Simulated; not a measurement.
# Ligand exchange: C6H10 + Si(CH3)F3 → C5H7F + Si(CH3)2F2

Species: C6H10 (1-methylcyclopentene) `CC1=CCCC1`, singlet; Si(CH3)F3 (methyltrifluorosilane), singlet; C5H7F `FC1=CCCC1`, singlet; Si(CH3)2F2 (difluorodimethylsilane), singlet. The partners trade CH3 for F: C–CH3 and Si–F bonds give way to C–F and Si–CH3.

Shapes, held fixed at every level: PBE0-D4/def2-TZVP. Flexible molecules stand in one conformer, not always the lowest. Programs: an electronic-structure code. The zero-point and thermal change to 298 K, harmonic and unscaled (PBE0-D4/def2-TZVP), is -3.8 kJ/mol.

```
               level                    kind  ΔH(298 K) (kJ/mol)  less CCSD(T)/CBS estimate
       HF/def2-TZVPP            Hartree–Fock              +193.2                       +1.2
  wB97X-V/def2-TZVPP  range-separated hybrid              +176.2                      -15.8
        MP2/def2-SVP     perturbation theory              +184.7                       -7.3
      MP2/def2-TZVPP     perturbation theory              +199.9                       +7.9
    CCSD(T)/def2-SVP   coupled cluster or CI              +175.2                      -16.8
       CCSD/def2-SVP   coupled cluster or CI              +176.0                      -16.0
CCSD(T)/CBS estimate   coupled cluster or CI              +192.0                        0.0
```

The highest level, CCSD(T)/CBS estimate, gives ΔH(298 K) = +192.0 kJ/mol; the levels span +175.2 to +199.9. The column of differences is taken from that level and isn't an error. No measured value is set beside it here. The CBS estimate extrapolates MP2 from def2-TZVPP and def2-QZVPP and adds CCSD(T) − MP2 in the triple-zeta set, cores frozen.

Run times: 16 of the runs behind this (inputs of 8 to 16 atoms) needed 2.7 s to 6.4 min of wall time each (median 17 s), on 2 to 4 threads of various AMD EPYC and Arm Neoverse processors (where recorded), plus one NVIDIA H100 GPU for 4 of the runs. Some hosts and some GPUs were shared, so the times are rough. The program was a development build.
